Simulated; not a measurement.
Results of a calculation; reference values are marked as such.
Neutral bohrium, configuration [Rn] 5f14 6d4 7s2 6f1 (not the ground configuration). Level of theory: scalar-relativistic Kohn-Sham, PBE, spin-unpolarised, spherical densities, finite nucleus; Fermi nuclear charge, rms radius 5.97 fm (estimated from 0.836 A^(1/3) + 0.57 fm) (a radial shooting solver on a logarithmic mesh with Libxc functionals).

Local quantities along the radius. ELF = 1/(1 + alpha^2) is the electron localisation function; alpha = (tau - tau_W)/tau_unif compares the Pauli kinetic energy density with that of the uniform gas; s = |grad rho|/(2 (3 pi^2)^(1/3) rho^(4/3)) is the reduced gradient; r v_xc is r times the local exchange-correlation potential (hartree bohr); -r V(r) is the screened charge that the Kohn-Sham potential presents (atomic units). tau is taken from the large components.

r (bohr)	ELF	alpha	s	r v_xc	-r V(r)
0.001178	1.000	0.02114	0.8975	-0.2195	106.0
0.001702	0.999	0.02967	0.7948	-0.2620	105.6
0.002478	0.998	0.04605	0.7347	-0.3151	104.9
0.003581	0.994	0.08011	0.7169	-0.3731	104.0
0.005173	0.974	0.1631	0.7372	-0.4299	102.8
0.007475	0.867	0.3923	0.7772	-0.4754	101.1
0.0108	0.518	0.9649	0.7401	-0.5051	98.75
0.0156	0.337	1.402	0.4729	-0.5437	95.67
0.02255	0.578	0.8543	0.2846	-0.6953	91.68
0.03257	0.752	0.5736	0.3734	-0.8518	86.55
0.04744	0.505	0.9896	0.4762	-0.8892	79.92
0.06855	0.401	1.221	0.2306	-0.9693	72.05
0.09904	0.696	0.6609	0.2866	-1.230	62.95
0.1431	0.394	1.240	0.4033	-1.184	52.72
0.2068	0.575	0.8602	0.1671	-1.412	42.10
0.2987	0.618	0.7861	0.4624	-1.469	31.83
0.4316	0.334	1.413	0.2806	-1.270	22.63
0.6236	0.639	0.7520	0.3345	-1.511	14.80
0.9083	0.466	1.071	0.4914	-1.363	8.741
1.312	0.494	1.012	0.6169	-1.222	5.099
1.896	0.355	1.347	0.8025	-1.011	3.019
2.74	0.393	1.243	1.065	-0.8711	1.989
3.958	0.257	1.700	2.343	-0.5905	1.371
5.719	0.002	22.82	6.286	-0.3938	1.026
8.263	0.000	46.98	0.8621	-0.3428	0.8149
11.94	0.004	15.36	0.1811	-0.5292	0.7989
17.39	0.012	9.166	0.8679	-0.6927	0.7719
25.12	0.003	18.03	4.135	-0.4789	0.4857
36.3	0.000	150.6	20.39	-0.2058	0.2059

On this mesh the ELF has minima near r = 0.016, 0.057, 0.17, 0.43 bohr, which separate the shells, and maxima near 0.033 (0.75), 0.099 (0.70), 0.25 (0.71), 0.62 (0.64), 1.3 (0.49), 2.7 (0.39).

Self-consistent cycle (total energy in hartree, residual of the potential): 1: -41478.31164, 2e+01; 2: -41482.49288, 1e+01; 3: -41480.43626, 2e+00; 4: -41479.51164, 2e-01; 5: -41479.51860, 2e-02; 6: -41479.52404, 3e-03; 7: -41479.52405, 3e-04; 8: -41479.52408, 3e-04; 9: -41479.52409, 5e-05; 10: -41479.52408, 2e-05; 11: -41479.52408, 1e-05; 12: -41479.52408, 2e-06; 13: -41479.52408, 1e-06; 14: -41479.52408, 4e-07; 15: -41479.52408, 1e-07; 16: -41479.52408, 2e-08.

Cost: the calculation behind this took 0.32 s of wall time on one thread (processor not recorded).
